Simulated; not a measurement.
The numbers below are computed, except where a source is named.
Species: Es. Configuration: [Rn] 5f11 7s1 6d1 (not the ground configuration).

Code: a radial shooting solver on a logarithmic mesh with Libxc functionals. Model: non-relativistic Kohn-Sham, PBE, spin-polarised, spherical densities, point nucleus; open shells are filled with parallel spins first (spin-orbit coupling, left out, can overturn this in heavy ions); relativity is left out, which matters for an element this heavy.

Energy parts (hartree):
total: -30549.7534
kinetic: 30544.0205
electron-nucleus: -72507.2164
Hartree: 11905.1372
exchange-correlation: -491.6947

Orbitals (lengths in bohr, moments of r in powers of bohr; <r^-3> diverges for s and p1/2):
[
 {"orbital": "1s up", "occ.": "1", "eigenvalue (hartree)": "-4299.039", "<r^2>": "0.0003113", "<1/r>": "98.44", "<r^-3>": "-"},
 {"orbital": "1s down", "occ.": "1", "eigenvalue (hartree)": "-4299.039", "<r^2>": "0.0003113", "<1/r>": "98.44", "<r^-3>": "-"},
 {"orbital": "2s up", "occ.": "1", "eigenvalue (hartree)": "-756.5975", "<r^2>": "0.004753", "<1/r>": "23.42", "<r^-3>": "-"},
 {"orbital": "2s down", "occ.": "1", "eigenvalue (hartree)": "-756.5954", "<r^2>": "0.004753", "<1/r>": "23.42", "<r^-3>": "-"},
 {"orbital": "2p up", "occ.": "3", "eigenvalue (hartree)": "-733.8624", "<r^2>": "0.003483", "<1/r>": "23.47", "<r^-3>": "35380"},
 {"orbital": "2p down", "occ.": "3", "eigenvalue (hartree)": "-733.8611", "<r^2>": "0.003483", "<1/r>": "23.47", "<r^-3>": "35390"},
 {"orbital": "3s up", "occ.": "1", "eigenvalue (hartree)": "-195.0539", "<r^2>": "0.02832", "<1/r>": "9.282", "<r^-3>": "-"},
 {"orbital": "3s down", "occ.": "1", "eigenvalue (hartree)": "-195.0326", "<r^2>": "0.02832", "<1/r>": "9.283", "<r^-3>": "-"},
 {"orbital": "3p up", "occ.": "3", "eigenvalue (hartree)": "-183.7472", "<r^2>": "0.02573", "<1/r>": "9.252", "<r^-3>": "8140"},
 {"orbital": "3p down", "occ.": "3", "eigenvalue (hartree)": "-183.7277", "<r^2>": "0.02573", "<1/r>": "9.252", "<r^-3>": "8140"},
 {"orbital": "3d up", "occ.": "5", "eigenvalue (hartree)": "-162.6195", "<r^2>": "0.01933", "<1/r>": "9.212", "<r^-3>": "1494"},
 {"orbital": "3d down", "occ.": "5", "eigenvalue (hartree)": "-162.6050", "<r^2>": "0.01933", "<1/r>": "9.213", "<r^-3>": "1494"},
 {"orbital": "4s up", "occ.": "1", "eigenvalue (hartree)": "-50.85621", "<r^2>": "0.1240", "<1/r>": "4.267", "<r^-3>": "-"},
 {"orbital": "4s down", "occ.": "1", "eigenvalue (hartree)": "-50.84813", "<r^2>": "0.1239", "<1/r>": "4.267", "<r^-3>": "-"},
 {"orbital": "4p up", "occ.": "3", "eigenvalue (hartree)": "-45.49724", "<r^2>": "0.1234", "<1/r>": "4.196", "<r^-3>": "2180"},
 {"orbital": "4p down", "occ.": "3", "eigenvalue (hartree)": "-45.48858", "<r^2>": "0.1234", "<1/r>": "4.196", "<r^-3>": "2180"},
 {"orbital": "4d up", "occ.": "5", "eigenvalue (hartree)": "-35.46759", "<r^2>": "0.1202", "<1/r>": "4.056", "<r^-3>": "371.2"},
 {"orbital": "4d down", "occ.": "5", "eigenvalue (hartree)": "-35.45714", "<r^2>": "0.1202", "<1/r>": "4.056", "<r^-3>": "371.2"},
 {"orbital": "4f up", "occ.": "7", "eigenvalue (hartree)": "-21.45876", "<r^2>": "0.1082", "<1/r>": "3.846", "<r^-3>": "99.65"},
 {"orbital": "4f down", "occ.": "7", "eigenvalue (hartree)": "-21.44234", "<r^2>": "0.1081", "<1/r>": "3.846", "<r^-3>": "99.64"},
 {"orbital": "5s up", "occ.": "1", "eigenvalue (hartree)": "-10.97831", "<r^2>": "0.5050", "<1/r>": "2.025", "<r^-3>": "-"},
 {"orbital": "5s down", "occ.": "1", "eigenvalue (hartree)": "-10.91216", "<r^2>": "0.5041", "<1/r>": "2.027", "<r^-3>": "-"},
 {"orbital": "5p up", "occ.": "3", "eigenvalue (hartree)": "-8.80589", "<r^2>": "0.5443", "<1/r>": "1.936", "<r^-3>": "551.0"},
 {"orbital": "5p down", "occ.": "3", "eigenvalue (hartree)": "-8.73767", "<r^2>": "0.5434", "<1/r>": "1.939", "<r^-3>": "552.7"},
 {"orbital": "5d up", "occ.": "5", "eigenvalue (hartree)": "-4.95428", "<r^2>": "0.6577", "<1/r>": "1.738", "<r^-3>": "79.75"},
 {"orbital": "5d down", "occ.": "5", "eigenvalue (hartree)": "-4.88240", "<r^2>": "0.6569", "<1/r>": "1.740", "<r^-3>": "80.00"},
 {"orbital": "5f up", "occ.": "7", "eigenvalue (hartree)": "-0.44431", "<r^2>": "1.350", "<1/r>": "1.260", "<r^-3>": "11.91"},
 {"orbital": "5f down", "occ.": "4", "eigenvalue (hartree)": "-0.37423", "<r^2>": "1.378", "<1/r>": "1.254", "<r^-3>": "11.83"},
 {"orbital": "6s up", "occ.": "1", "eigenvalue (hartree)": "-1.37184", "<r^2>": "2.669", "<1/r>": "0.8338", "<r^-3>": "-"},
 {"orbital": "6s down", "occ.": "1", "eigenvalue (hartree)": "-1.32190", "<r^2>": "2.693", "<1/r>": "0.8287", "<r^-3>": "-"},
 {"orbital": "6p up", "occ.": "3", "eigenvalue (hartree)": "-0.79075", "<r^2>": "3.508", "<1/r>": "0.7265", "<r^-3>": "75.96"},
 {"orbital": "6p down", "occ.": "3", "eigenvalue (hartree)": "-0.74652", "<r^2>": "3.543", "<1/r>": "0.7216", "<r^-3>": "74.41"},
 {"orbital": "6d up", "occ.": "1", "eigenvalue (hartree)": "-0.06173", "<r^2>": "15.59", "<1/r>": "0.3833", "<r^-3>": "3.003"},
 {"orbital": "7s up", "occ.": "1", "eigenvalue (hartree)": "-0.11268", "<r^2>": "25.98", "<1/r>": "0.2566", "<r^-3>": "-"}
]

The highest occupied level is 6d up at -1.680 eV. Virial ratio -V/T = 2.00019. The electron density at the nucleus is 7.021e+05 e/bohr^3. The spin density at the nucleus is 6.800 e/bohr^3 (1s 0.016, 2s -0.247, 3s -0.532, 4s -0.022, 5s -1.716, 6s 1.782, 7s 7.518).

Cost: the run behind this took 0.33 s of wall time on one thread (processor not recorded).
